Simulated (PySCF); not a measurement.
Computed with PBE-D3(BJ)/def2-TZVP // BP86-D3(BJ)/def2-SVP (PySCF). Isolated molecules, 0 K electronic values unless said otherwise. One relaxed conformer stands for a flexible species; it need not be the lowest. 

Reference species: [Mo(NH2)6] (neutral, multiplicity 1).

```
Property                                                        Result
------------------------------------------------------------  --------
mean distance from the central atom to its bonded neighbours   2.002 Å
LUMO                                                          -2.45 eV
```

Changed species: [Mo(NH2)2(CH3)4] (4 of 6 NH2 replaced by CH3; the reference has 0 of 6 NH2 replaced by CH3).

**Question.** What does the change do to the mean distance from the central atom to its bonded neighbours and LUMO?

**Answer.** the mean distance from the central atom to its bonded neighbours rises by 0.111 Å, to 2.113 Å; the LUMO falls by 0.91 eV, to -3.36 eV.
